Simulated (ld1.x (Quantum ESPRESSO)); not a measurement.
**Building the PAW potential for Pu (revPBE, scalar-relativistic).**

plutonium (Pu), PAW, made with ld1.x (Quantum ESPRESSO) 7.5 (revPBE, scalar-relativistic). Core [Xe] 4f14 5d10, reference 5f6 6s2 6p6 6d0 7s1 7p1. Waves: 6s (bound): rcut 2.10, rcutus 2.60 bohr; 7s (bound): rcut 2.10, rcutus 2.60 bohr; 6p (bound): rcut 2.30, rcutus 2.85 bohr; 7p (bound): rcut 2.30, rcutus 2.85 bohr; 6d (bound, empty): rcut 3.15, rcutus 3.40 bohr; 6d channel at 0.25 Ry: rcut 3.15, rcutus 3.40 bohr; 5f (bound): rcut 1.40, rcutus 1.75 bohr; 5f channel at 1.75 Ry: rcut 1.40, rcutus 1.75 bohr. Local part: all-electron potential smoothed inside 3.00 bohr (lloc = -2). Core correction: a·sin(br)/r model core, default radius (core density twice the valence density). Augmentation charge: GAUSS, radius 1.40 bohr.

* Cutoffs needed: 45 Ry and 80 Ry (the cutoffs (Ry, on a coarse ladder) from which the occupation-weighted sum of valence levels, in a spherical-Bessel basis at the reference potential, stays within 10 and 1 mRy of its value at 400 Ry)
* Ghost test: no extra level below or beside the all-electron valence levels (s, p, d, f tested) (spherical-Bessel basis up to 400 Ry, 20 bohr box)
* Configuration tests: test run stopped at test 5 of 7 (negative rho)
* Lowest eigenvalue of the overlap operator: 0.08 (p channel)

The calculation behind this took 5.1 s (wall time) on one thread (processor not recorded).
